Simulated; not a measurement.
Results of a calculation; reference values are marked as such.
Ac85+, 4 electrons, occupied as [He] 2s2. Level of theory: scalar-relativistic Kohn-Sham, BLYP, spin-polarised, spherical densities, finite nucleus; Fermi nuclear charge, rms radius 5.6697 fm (a radial shooting solver on a logarithmic mesh with Libxc functionals).

Unscreened Slater integrals over Kohn-Sham orbitals (eV). They are taken over the spin-up orbitals.

integral    value
F0(2s,2s)  424.55
F0(2s,1s)  606.20
G0(2s,1s)  66.512
F0(1s,1s)  1825.9

Timing: the calculation behind this took 0.05 s of wall time on one thread (processor not recorded).
